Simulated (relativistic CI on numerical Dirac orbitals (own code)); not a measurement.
Md LXII: q coefficients and field-shift factors

Calculated at this level of theory: Dirac-Coulomb-Breit CI, separate exchange-only KLI orbitals for each configuration, derivatives by finite differences, unscaled Slater integrals, QED left out (own radial code, finite nucleus).

Configuration list (outside the closed core [Ar] 3d10 4s2): 4p6 4d4, 4p6 4d3 4f, 4p5 4d5, 4p6 4d2 4f2, 4p6 4d2 5s2. Levels of other configurations are missing.

With x = (α/α₀)² − 1 an excitation energy changes as ω = ω₀ + qx; K = 2q/ω₀ is the relative enhancement. Terms are leading LS components, so labels can repeat. The field-shift factor is F = δν/δ⟨r²⟩ for the transition from the lowest level.

Lowest level 4p6 4d4 3P_0.

| Level | ω₀ (cm⁻¹) | q (cm⁻¹) | K | F (GHz/fm²) |
| --- | --- | --- | --- | --- |
| 4p6 4d4 5D_1 | 708858 | 788300 | 2.22 | 103 |
| 4p6 4d4 3F_4 | 775448 | 784100 | 2.02 | 105 |
| 4p6 4d4 5D_2 | 793472 | 792800 | 2 | 106 |
| 4p6 4d4 3F_3 | 808705 | 790600 | 1.96 | 107 |
| 4p6 4d4 5D_2 | 1459695 | 1.571e+06 | 2.15 | 207 |
| 4p6 4d4 5D_0 | 1462668 | 1.577e+06 | 2.16 | 208 |
| 4p6 4d4 3H_4 | 1482707 | 1.575e+06 | 2.12 | 208 |
| 4p6 4d4 5D_3 | 1490581 | 1.577e+06 | 2.12 | 209 |
| 4p6 4d4 3H_5 | 1512237 | 1.57e+06 | 2.08 | 209 |
| 4p6 4d4 1I_6 | 1531141 | 1.568e+06 | 2.05 | 209 |
| 4p6 4d4 3D_1 | 1537251 | 1.58e+06 | 2.06 | 210 |
| 4p6 4d4 3F_3 | 1549186 | 1.571e+06 | 2.03 | 210 |
| 4p6 4d4 3G_4 | 1559095 | 1.574e+06 | 2.02 | 211 |
| 4p6 4d4 3F_2 | 1565147 | 1.576e+06 | 2.01 | 211 |
| 4p6 4d4 3F_2 | 1625331 | 1.577e+06 | 1.94 | 213 |
| 4p6 4d4 3F_4 | 1654193 | 1.578e+06 | 1.91 | 214 |
| 4p6 4d4 1D_2 | 1721498 | 1.586e+06 | 1.84 | 217 |
| 4p6 4d4 1S_0 | 1808700 | 1.596e+06 | 1.76 | 221 |
| 4p6 4d4 5D_4 | 2235514 | 2.363e+06 | 2.11 | 313 |
| 4p6 4d4 3F_3 | 2239348 | 2.362e+06 | 2.11 | 313 |
| 4p6 4d4 3D_1 | 2264094 | 2.363e+06 | 2.09 | 314 |
| 4p6 4d4 3G_5 | 2278900 | 2.362e+06 | 2.07 | 314 |
| 4p6 4d4 3H_6 | 2283764 | 2.359e+06 | 2.07 | 314 |

At this charge energies of transitions that change n are usually good to better than 1 %, and those within a shell (Δn = 0) to a few per cent.
